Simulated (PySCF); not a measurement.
Isomers of C3H7FSi, mass 90.030 u with the commonest isotopes. The calculation used PBE0-D3(BJ)/def2-SVP geometry optimisation, gas phase (PySCF 2.14.0). One conformer each, none proved a minimum here; rigid rotors.

Task: Order these by rotational constant C, smallest first.
A. `F[C@@H]1C[C@@H]1[SiH3]`
B. `[CH2:1]=[CH:2][CH2:3][SiH2:4][F:5]` with C1–C2–C3–Si4 -97°, C2–C3–Si4–F5 -173°
C. `[F:1][SiH2:2][CH:3]1[CH2:4][CH2:5]1` with F1–Si2–C3–C4 151°

Result: B (1672 MHz), C (2043 MHz), A (2321 MHz).

Task: Order these by radius of gyration √(Σ m r²/M), largest first.
A. `[CH2:1]=[CH:2][CH2:3][SiH2:4][F:5]` with C1–C2–C3–Si4 -97°, C2–C3–Si4–F5 -173°
B. `[F:1][CH:2]1[CH2:3][SiH2:4][CH2:5]1` with F1–C2–C3–Si4 -147°, C2–C3–Si4–C5 19°, C3–Si4–C5–C2 -19°, F1–C2–C5–Si4 147°
C. `[F:1][SiH2:2][CH:3]1[CH2:4][CH2:5]1` with F1–Si2–C3–C4 151°
D. `F[C@@H]1C[C@@H]1[SiH3]`

Result: A (1.874 Å), C (1.703 Å), D (1.616 Å), B (1.584 Å).

Task: Order these by dipole moment, smallest first.
A. `[F:1][SiH2:2][CH:3]1[CH2:4][CH2:5]1` with F1–Si2–C3–C4 151°
B. `[F:1][CH:2]1[CH2:3][SiH2:4][CH2:5]1` with F1–C2–C3–Si4 -147°, C2–C3–Si4–C5 19°, C3–Si4–C5–C2 -19°, F1–C2–C5–Si4 147°
C. `F[C@@H]1C[C@@H]1[SiH3]`

Result: B (1.43 D), C (1.89 D), A (2.05 D).

```csv
SMILES,point group,Ia (u·Å²),Ib (u·Å²),Ic (u·Å²),κ,μa (D),μb (D),μc (D)
F[SiH2]C1CC1,C1,51.98,222.65,247.41,-0.94,1.96,0.57,0.19
F[C@@H]1C[C@@H]1[SiH3],C1,78.68,173.78,217.76,-0.71,0.46,1.70,0.67
FC1C[SiH2]C1,Cs,57.31,179.03,215.41,-0.85,1.40,0.00,0.30
C=CC[SiH2]F,C1,39.18,291.11,302.34,-0.99,1.47,0.02,0.23
```

Timing: 4 timed runs behind this (PBE0-D3(BJ)/def2-SVP geometry optimisation; inputs of 12 atoms) took 16 to 41 s of wall time each, on one thread (processor not recorded).
